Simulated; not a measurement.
The gradient vanishes at this geometry of GeH2Cl.

```xyz
4

Ge    -0.2621     0.0000    -0.1537
Cl    -0.5048     0.0000     2.1600
H     -0.5517     0.0000    -1.8144
H      1.3186     0.0000    -0.1920
```
Charge 0, spin multiplicity 2.

**Question.** Minimum or saddle, according to PBE/def2-TZVP, unrestricted?

**Answer.** First-order saddle, 1870i cm⁻¹. Harmonic wavenumbers (cm⁻¹): 1870i, 282, 384, 847, 1424, 1953. The lowest imaginary mode moves mainly H3. Stepping along it and relaxing lowers the energy by 35.4 kcal/mol: the bonds are kept, in a shape that is pyramidal, angles summing to 324° (that point against this one: Cl–Ge 2.18 against 2.33 Å; Ge–H 1.56 against 1.58/1.69 Å; Cl–Ge–H angles differing by up to 58°, perhaps another electronic state), and the point group is then Cs (minimum). At the final point <S²> = 0.75.
